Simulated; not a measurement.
The gradient vanishes at this geometry of C3H12Si2 (drawn as CC(C)([SiH3])[SiH3]) (point group C2v).

```xyz
17

C     -0.2268    -0.9028     1.3236
C     -0.0182     0.0352     0.1140
C     -0.0764     1.5125     0.5620
Si     1.6766    -0.3164    -0.6676
Si    -1.3808    -0.2846    -1.1698
H     -1.2031    -0.7186     1.8031
H      0.5477    -0.7363     2.0913
H     -0.1911    -1.9659     1.0413
H      0.7018     1.7288     1.3134
H     -1.0493     1.7469     1.0262
H      0.0683     2.2112    -0.2759
H      1.9202     0.5758    -1.8452
H      2.7500    -0.0627     0.3492
H      1.7764    -1.7419    -1.1151
H     -1.3640    -1.7106    -1.6268
H     -2.7175    -0.0011    -0.5503
H     -1.2142     0.6049    -2.3629
```
Charge 0, spin multiplicity 1.

**Question.** Minimum or saddle, according to PBE/def2-TZVP, restricted?

**Answer.** Minimum. Harmonic wavenumbers (cm⁻¹): 104, 157, 158, 188, 226, 229 (the lowest ones).
